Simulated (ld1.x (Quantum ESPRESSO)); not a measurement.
**protactinium RRKJ: all-electron and pseudo phase curves**

| Quantity | Value |
| --- | --- |
| Element | protactinium |
| Generator | ld1.x (Quantum ESPRESSO) 7.5 |
| Type | norm-conserving RRKJ (Kleinman–Bylander form) |
| Functional | LDA (PZ) |
| Relativity | fully relativistic |
| Frozen core | [Xe] 4f14 5d10 6s2 |
| Valence charge | 11 |
| Reference configuration | 5f2 6p6 6d1 7s2 7p0 |
| Partial waves | 6p (bound): rc 3.30 bohr; 6d (bound): rc 2.60 bohr; 5f (bound): rc 1.95 bohr; 7s (bound): rc 3.40 bohr |
| Local potential | the s channel |
| Core correction | none |
| rho0 | 0.01 |

Open shells are filled in proportion to 2j + 1 (rel_dist='average').

The phase is arctan(r·u′/u) with u = r·R(r), unwrapped; energies in Ry, scanned from -4 to 5 Ry. A pole is an energy at which the radial function vanishes at the test radius. The pseudo phase is shifted by a multiple of π to meet the all-electron one at the reference energy, and phase errors are pseudo minus all-electron; the curves can meet again beyond the range given. Levels narrower than the energy grid can be missing from the lists of poles.

| channel | radius (bohr) | reference energy (Ry) | poles, all-electron | poles, pseudo | unbroken range about the reference energy with phases within 0.05 rad | phase error 1 Ry above the reference energy (rad) |
| --- | --- | --- | --- | --- | --- | --- |
| s | 3.70 | -0.32 | -3.34, 0.95 | 0.82, 3.42 | -3.3 to 1.3 | -0.020 |
| p1/2 | 3.70 | -2.11 | -2.08, 1.71 | -2.08, 2.79 | below -0.7 | +0.020 |
| p3/2 | 3.70 | -1.50 | -1.42, 2.28 | -1.42, 3.18 | below -0.3 | +0.031 |
| d3/2 | 3.70 | -0.21 | 0.24, 3.92 | 0.26, 4.99 | below 1.0 | +0.028 |
| d5/2 | 3.70 | -0.17 | 0.33, 4.07 | 0.35 | below 1.1 | +0.024 |
| f5/2 | 3.70 | -0.21 | -0.15, 2.48 | -0.15, 3.89 | below 0.2 | +0.300 |
| f7/2 | 3.70 | -0.15 | -0.09, 2.52 | -0.09, 3.93 | below 0.3 | +0.332 |

Phases in the d5/2 channel:

| E (Ry) | all-electron | pseudo |
| --- | --- | --- |
| -4.00 | 1.432 | 1.432 |
| -3.52 | 1.422 | 1.422 |
| -3.04 | 1.409 | 1.410 |
| -2.56 | 1.393 | 1.394 |
| -2.08 | 1.370 | 1.371 |
| -1.60 | 1.335 | 1.336 |
| -1.12 | 1.268 | 1.271 |
| -0.64 | 1.069 | 1.074 |
| -0.16 | -0.823 | -0.823 |
| 0.32 | -1.564 | -1.556 |
| 0.80 | -1.725 | -1.703 |
| 1.28 | -1.901 | -1.828 |
| 1.76 | -2.495 | -2.073 |
| 2.24 | -4.127 | -3.082 |
| 2.72 | -4.498 | -4.226 |
| 3.20 | -4.614 | -4.488 |
| 3.68 | -4.676 | -4.589 |
| 4.16 | -4.720 | -4.645 |
| 4.64 | -4.759 | -4.683 |

Time and hardware: the run behind this took 3.4 s on one thread (processor not recorded).
